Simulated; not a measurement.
Gas-phase electronic energies from the program, PBE0-D4/def2-TZVP geometries. CCSD(T)/CBS adds triple-zeta CCSD(T) − MP2 to the extrapolated MP2 energy (def2 sets, frozen cores). Double bonds are as drawn, so ΔE can hold a change between cis and trans. DFT in def2-TZVPP. B3LYP here is the variant with VWN-RPA as its local correlation; programs differ in this. Elements past krypton have def2 core potentials. For In outer-core shells are correlated without core-valence functions, which leaves a few kJ/mol of doubt a bond. Each species was taken in one conformer, which may not be the lowest.

Reaction (substitution at a C–C bond): `CC/C(F)=C\F` + `[CH3][In]([NH2])[Cl]` → `C[NH][In]([CH3])[Cl]` + `C/C(F)=C\F`

```csv
level,ΔE (kcal/mol),difference from CCSD(T)/CBS
PBE-D4,9.1,-1.0
r2SCAN-D4,9.8,-0.3
PBE0-D4,9.6,-0.5
B3LYP-D4,9.0,-1.1
ωB97X-V,9.7,-0.4
ωB97M-V,10.2,0.1
B2PLYP,9.5,-0.6
PBE,9.1,-1.0
r2SCAN,9.8,-0.3
PBE0,9.6,-0.5
B3LYP,9.0,-1.1
HF/def2-TZVPP,9.4,-0.7
MP2/def2-TZVPP,10.5,0.4
SCS-MP2/def2-TZVPP,10.0,-0.1
CCSD/def2-TZVPP,9.9,-0.2
CCSD(T)/def2-TZVPP,9.9,-0.2
HF/def2-QZVPP,9.3,-0.8
MP2/def2-QZVPP,10.6,0.5
SCS-MP2/def2-QZVPP,10.1,0.0
HF/CBS(def2),9.3,-0.8
MP2/CBS(def2),10.7,0.6
CCSD/CBS(def2),10.1,0.0
CCSD(T)/CBS,10.1,0
```

Largest T1 diagnostic among the species: 0.013.

CCSD(T)/CBS has its own doubt, a few kJ/mol and more with outer-core shells, so smaller differences from it don't rank the levels.

Wall-clock times of runs on species here (9 to 12 atoms): PBE-D4/def2-TZVPP single point (4 runs), 2.2 to 11 s each on 2 to 4 threads, plus one NVIDIA H100 GPU for one of the runs; PBE0-D4/def2-TZVP vibrational analysis (3 runs), 1.8 to 2.5 min each on 2 to 4 threads. They ran on AMD EPYC 7R13 or Arm Neoverse V1 (where recorded). Some hosts and some GPUs were shared with other jobs. The program was a development build.
